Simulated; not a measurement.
Values are calculated unless marked as measured or tabulated.
Sm4+, configuration [Xe] 4f4. Level of theory: Dirac Kohn-Sham, exchange-only PBE, spin-unpolarised, spherical densities, finite nucleus; open shells fill j = l - 1/2 first; Fermi nuclear charge, rms radius 5.0819 fm (a radial shooting solver on a logarithmic mesh with Libxc functionals).

Unscreened Slater integrals over Kohn-Sham orbitals (eV). Large and small components are both included. Empty in this configuration: 4f7/2.

integral,value
"F0(4f5/2,4f5/2)",29.693
"F2(4f5/2,4f5/2)",14.191
"F4(4f5/2,4f5/2)",8.9173
"F0(4f5/2,5p3/2)",18.903
"F2(4f5/2,5p3/2)",6.5946
"G2(4f5/2,5p3/2)",3.2632
"G4(4f5/2,5p3/2)",2.5783
"F0(4f5/2,5p1/2)",19.661
"G2(4f5/2,5p1/2)",3.7306
"F0(4f5/2,5s1/2)",21.128
"G3(4f5/2,5s1/2)",3.9449
"F0(4f5/2,4f7/2)",29.559
"F2(4f5/2,4f7/2)",14.124
"F4(4f5/2,4f7/2)",8.8752
"G2(4f5/2,4f7/2)",14.096
"G4(4f5/2,4f7/2)",8.8582
"G6(4f5/2,4f7/2)",6.3766
"F0(5p3/2,5p3/2)",15.769
"F2(5p3/2,5p3/2)",8.5545
"F0(5p3/2,5p1/2)",16.141
"G2(5p3/2,5p1/2)",8.6793
"F0(5p3/2,5s1/2)",16.811
"G1(5p3/2,5s1/2)",11.206
"F0(5p3/2,4f7/2)",18.870
"F2(5p3/2,4f7/2)",6.6311
"G2(5p3/2,4f7/2)",3.3182
"G4(5p3/2,4f7/2)",2.6152
"F0(5p1/2,5p1/2)",16.551
"F0(5p1/2,5s1/2)",17.293
"G1(5p1/2,5s1/2)",11.910
"F0(5p1/2,4f7/2)",19.625
"G4(5p1/2,4f7/2)",2.9465
"F0(5s1/2,5s1/2)",18.174
"F0(5s1/2,4f7/2)",21.083
"G3(5s1/2,4f7/2)",3.9941
"F0(4f7/2,4f7/2)",29.427
"F2(4f7/2,4f7/2)",14.060
"F4(4f7/2,4f7/2)",8.8344
"F6(4f7/2,4f7/2)",6.3591

Run time: the run behind this needed 0.21 s (wall time) on one thread of Arm Neoverse N1. The host was shared with other jobs, which can slow a run.
